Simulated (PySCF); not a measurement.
barium atom (Ba), singlet (core potentials on Ba).

Here is a job for PySCF. Its solvent cavity uses unscaled radii, and the tail of the diffuse 6s shell leaks out of it. In a neutral spherical atom the whole electrostatic solvent term comes from this leaked charge, so the solvent's shifts of the energy and levels are artefacts of the cavity model, not physical solvation.
```python
from pyscf import gto, scf, dft, solvent

mol = gto.Mole()
mol.atom = '''
    Ba    0.000000    0.000000    0.000000
'''
mol.basis = 'def2-svp'
mol.ecp = {'Ba': 'def2-svp'}
mol.charge = 0
mol.spin = 0
mol.verbose = 4
mol.build()

mf = dft.RKS(mol)
mf.xc = 'pbe'
mf = mf.PCM()
mf.with_solvent.method = 'IEF-PCM'
mf.with_solvent.eps = 4.7113
mf.with_solvent.vdw_scale = 1.0
mf.kernel()
```

Question: What is the computed HOMO-LUMO gap (PBE/def2-SVP, IEF-PCM(chloroform) in PySCF)?

Answer: 1.32 eV

Question: Predict the total energy from PBE/def2-SVP, IEF-PCM(chloroform).

Answer: -25.4443 Eh

Question: What is the computed HOMO energy (PBE/def2-SVP, IEF-PCM(chloroform))?

Answer: -2.40 eV

Question: Estimate the number of basis functions that PBE/def2-SVP, IEF-PCM(chloroform) returns for this input.

Answer: 23
